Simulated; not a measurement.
Fl I, configuration [Rn] 5f14 6d9 7s2 7p2 7d1 (a chosen configuration; the ground configuration is not known).

All-electron calculation, scalar-relativistic Kohn-Sham, r2SCAN, spin-polarised, spherical densities, finite nucleus; open shells are filled with parallel spins first (spin-orbit coupling, left out, can overturn this in heavy ions); meta-GGA in the generalised Kohn-Sham scheme; Fermi nuclear charge, rms radius 6.1 fm (estimated from 0.836 A^(1/3) + 0.57 fm). Program: a radial shooting solver on a logarithmic mesh with Libxc functionals.

Energy parts (eV):
total: -1339794.74
kinetic: 1802591.64
electron-nucleus: -3595870.55
Hartree: 472673.08
exchange-correlation: -19188.90

Orbitals (lengths in bohr, moments of r in powers of bohr; r(max) is where P^2 peaks; r(90%) holds 90 % of the orbital's charge):
orbital,occ.,eigenvalue (eV),r(max),<r^4>,<r^2>,r(90%)
1s up,1,-202035.3,0.005005,5.537e-08,0.0001318,0.0181
1s down,1,-202035.3,0.005005,5.537e-08,0.0001318,0.0181
2s up,1,-41559.67,0.03306,6.644e-06,0.001910,0.0631
2s down,1,-41559.59,0.03306,6.644e-06,0.001910,0.0631
2p up,3,-30801.25,0.03107,8.425e-06,0.002035,0.0669
2p down,3,-30801.17,0.03107,8.425e-06,0.002035,0.0669
3s up,1,-11217.14,0.09611,0.0002377,0.01248,0.154
3s down,1,-11217.11,0.09611,0.0002377,0.01248,0.154
3p up,3,-8349.350,0.1053,0.0003653,0.01525,0.172
3p down,3,-8349.324,0.1053,0.0003653,0.01525,0.172
3d up,5,-6670.049,0.08761,0.0002979,0.01311,0.164
3d down,5,-6669.995,0.08761,0.0002979,0.01311,0.164
4s up,1,-3251.060,0.2134,0.004419,0.05571,0.317
4s down,1,-3250.992,0.2134,0.004419,0.05571,0.317
4p up,3,-2322.656,0.2403,0.007363,0.07141,0.361
4p down,3,-2322.609,0.2404,0.007363,0.07141,0.361
4d up,5,-1681.689,0.2434,0.009005,0.07724,0.381
4d down,5,-1681.627,0.2434,0.009005,0.07723,0.381
4f up,7,-1096.565,0.2051,0.008111,0.06958,0.373
4f down,7,-1096.497,0.2051,0.008110,0.06958,0.373
5s up,1,-867.3523,0.4253,0.06383,0.2149,0.616
5s down,1,-867.1539,0.4253,0.06385,0.2149,0.616
5p up,3,-559.3170,0.4891,0.1180,0.2902,0.719
5p down,3,-559.1600,0.4891,0.1180,0.2903,0.719
5d up,5,-323.7569,0.5368,0.1996,0.3701,0.822
5d down,5,-323.6124,0.5368,0.1994,0.3700,0.822
6s up,1,-173.1933,0.8369,1.065,0.8735,1.24
6s down,1,-172.7243,0.8363,1.061,0.8717,1.24
5f up,7,-108.5496,0.5874,0.4498,0.5236,1.01
5f down,7,-108.3282,0.5874,0.4472,0.5224,1.01
6p up,3,-87.7500,1.016,2.681,1.365,1.57
6p down,3,-87.0143,1.015,2.660,1.361,1.57
6d up,5,-25.4126,1.283,11.09,2.613,2.24
6d down,4,-24.3613,1.280,10.33,2.547,2.20
7s up,1,-22.5740,1.861,36.67,4.971,3.03
7s down,1,-20.8394,1.840,32.97,4.738,2.95
7p up,2,-7.9174,2.608,176.0,10.59,4.49
7p down,0,-5.3501,2.558,183.1,10.63,4.53
7d up,1,-0.6973,7.048,14020,89.33,13.6

The highest occupied level is 7d up at -0.697 eV. The configuration is held as typed, so some empty levels lie below it. The spin density at the nucleus is -258.2 e/bohr^3 (1s -5.6, 2s -5.3, 3s 8.1, 4s 11.2, 5s 0.7, 6s -75.1, 7s -192.2). Summed over all electrons, <r^2> = 169.1 bohr^2, which gives a Langevin (diamagnetic) susceptibility term of -134 x 10^-6 cm^3/mol. Spin moment in Bohr magnetons: 4. The density falls to 0.001 e/bohr^3 at r = 4.73 bohr. The electron density at the nucleus is 4.886e+07 e/bohr^3 (large components only).

Timing: the calculation behind this took 0.38 s of wall time on one thread (processor not recorded).
